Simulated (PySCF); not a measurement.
**How methods differ on the ionisation energy of At⁵³⁺**

At⁵³⁺ [Ar] 3d10 4s2 4p2 [4p1/2^2, M_J = 0] → At⁵⁴⁺ [Ar] 3d10 4s2 4p1 [4p1/2^1, M_J = 1/2], as a difference of total energies. Calculation: PySCF 2.14, in an even-tempered Gaussian basis (16 s from 8.3 bohr⁻², ratio 2.8; 13 p from 11 bohr⁻², ratio 2.8; 8 d from 19 bohr⁻², ratio 2.8; 4 f from 45 bohr⁻², ratio 3); the two-component X2C-1e Hamiltonian. Correlated levels: [Ne] frozen; the 72 highest virtual spinors dropped. "Screened" scales the spin-orbit matrix elements by Boettger's factors to mimic the two-electron term; Breit and QED terms are absent.

```csv
method,ionisation energy (eV)
GHF (spin-free),3167.4
GMP2 (spin-free),3168.5
GHF (screened spin-orbit),3304.3
GMP2 (screened spin-orbit),3305.9
```

Breit and QED terms and the two-electron picture change are absent.

The spin-free rows relax to the high-spin LS determinant and lack the spin-orbit shift.

The labels give the starting determinants; with spin-orbit coupling the two ends relaxed to ⟨J²⟩ = 0.00, ⟨L²⟩ = 1.41, ⟨S²⟩ = 1.41 and ⟨J²⟩ = 0.75, ⟨L²⟩ = 2.10, ⟨S²⟩ = 0.85.

For comparison: 3312 ± 5 eV (theoretical estimate listed by NIST; NIST Atomic Spectra Database, ionization energies).
